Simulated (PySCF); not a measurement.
Members of one family of related compounds. Computed with PySCF, TDDFT PBE0/def2-SVPD, vertical, gas phase, core orbitals frozen in the response, def2 core potentials past Kr. Geometries: PBE0-D3(BJ)/def2-SVP; one conformer of each isolated species. Triplets are in the Tamm–Dancoff approximation. Atoms past krypton carry core potentials; spin–orbit coupling is left out.

Question: Rank by computed HOMO–LUMO gap, lowest first.
A. `[F][Sn]([F])([F])[Cl]` (SnClF3)
B. `[Cl][Sn]([Br])([Br])[Br]` (SnClBr3)
C. `C[O][Sn]([Cl])([O]C)[O]C` (SnCl(OMe)3)
D. `O=C=[N][Sn]([Cl])([N]=C=O)[N]=C=O` (SnCl(NCO)3)

Answer: B (5.24 eV), C (6.09 eV), D (6.53 eV), A (6.80 eV).

| SMILES | gap (eV) | T1 (eV) | HOMO (eV) | first f ≥ 0.01 (nm) | α (au) | S1 mainly |
| --- | --- | --- | --- | --- | --- | --- |
| [Cl][Sn]([Br])([Br])[Br] | 5.24 | 3.68 | -9.01 | 276 | 120.2 | H→L (99%) |
| C[O][Sn]([Cl])([O]C)[O]C | 6.09 | 4.25 | -8.32 | 266 | 101.9 | H→L (92%) |
| O=C=[N][Sn]([Cl])([N]=C=O)[N]=C=O | 6.53 | 4.95 | -9.47 | 234 | 110.5 | H→L (94%) |
| [F][Sn]([F])([F])[Cl] | 6.80 | 4.82 | -10.76 | 235 | 47.9 | H-1/H→L (99%) |

H and L stand for HOMO and LUMO. A slash joins orbitals within 0.01 eV of each other, whose weights are summed (≥ marks a lower bound).

- `[Cl][Sn]([Br])([Br])[Br]`: Löwdin shares by element: HOMO bromine 100%; LUMO bromine 61%, tin 22% (atoms not listed hold the other 17%).
- `C[O][Sn]([Cl])([O]C)[O]C`: Löwdin shares by element: HOMO (one of a set within 0.03 eV) oxygen 65%, carbon 9% or more (atoms not listed hold the other 26%); LUMO oxygen 29% or more, tin 25%, chlorine 21% (atoms not listed hold the other 24%).
- `O=C=[N][Sn]([Cl])([N]=C=O)[N]=C=O`: Löwdin shares by element: HOMO nitrogen 41% or more, oxygen 19% or more, carbon 10% or more (atoms not listed hold the other 29%); LUMO chlorine 26%, tin 25%, nitrogen 22% or more (atoms not listed hold the other 27%).
- `[F][Sn]([F])([F])[Cl]`: Löwdin shares by element: HOMO (one of a set within 0.03 eV) chlorine 91%, tin 5%; LUMO tin 33%, fluorine 27% or more, chlorine 26%.

Timing: 4 timed runs behind this (TDDFT PBE0/def2-SVPD; inputs of 5 to 17 atoms) needed 27 s to 14 min of wall time each, on one thread of AMD EPYC (where recorded). Some hosts were shared with other jobs.
